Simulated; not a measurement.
Reaction (ligand exchange at the Si–O bond): `[NH2][Sc]([O][SiH3])[O][SiH3]` + `[CH3][Ga]([CH3])[OH]` → `[CH3][Ga]([CH3])[O][SiH3]` + `[NH2][Sc]([OH])[O][SiH3]`

Isolated molecules relaxed with PBE0-D4/def2-TZVP; ΔE leaves out vibrations. CCSD(T)/CBS adds triple-zeta CCSD(T) − MP2 to the extrapolated MP2 energy (def2 sets, frozen cores). DFT in def2-TZVPP. For Ga, Sc outer-core shells are correlated without core-valence functions, which leaves a few kJ/mol of doubt a bond. Scalar relativity is left out up to krypton. One conformer a species, not always the lowest.

Question: Is it downhill or uphill in electronic energy at CCSD(T)/CBS, and by how much? (An estimate is asked.)

Answer: The calculation gave: Uphill: ΔE = +2.0 kcal/mol.

Question: What do these levels give: r2SCAN-D4, B97M-V, CAM-B3LYP-D4, revPBE, BHLYP, SCS-MP2/def2-QZVPP? (Best estimate.)

Answer: The calculation gave: r2SCAN-D4 1.5, B97M-V 1.4, CAM-B3LYP-D4 0.8, revPBE 2.6, BHLYP 1.4, SCS-MP2/def2-QZVPP 1.7 kcal/mol.

Largest T1 diagnostic among the species: 0.015.

Leaving LDA and LC-ωPBE aside and taking each functional with its dispersion term where it has one, the values, not all of them listed here, spread over 1.0 kcal/mol, from BHLYP-D4 to B2PLYP. LDA lies −1.0 kcal/mol from PBE without D4. The D4 term adds −0.8 kcal/mol with B3LYP and −0.5 kcal/mol with PBE0; it sums over pairs of atoms, weighted by their polarisabilities, and B3LYP, whose exchange is more repulsive, gets the larger term.

B3LYP here is the variant with VWN-RPA as its local correlation; programs differ in this.

Wall-clock times of runs on species here (11 to 14 atoms): PBE0-D4/def2-TZVPP single point (4 runs), 2.1 to 6.5 s each on 2 to 4 threads, plus one NVIDIA H100 GPU for 3 of the runs; PBE0-D4/def2-TZVP vibrational analysis (4 runs), 63 s to 2.5 min each on 2 to 4 threads, plus one NVIDIA H100 GPU for 3 of the runs. The processor was AMD EPYC 7R13 (where recorded). Some hosts and some GPUs were shared, and the program was a development build.
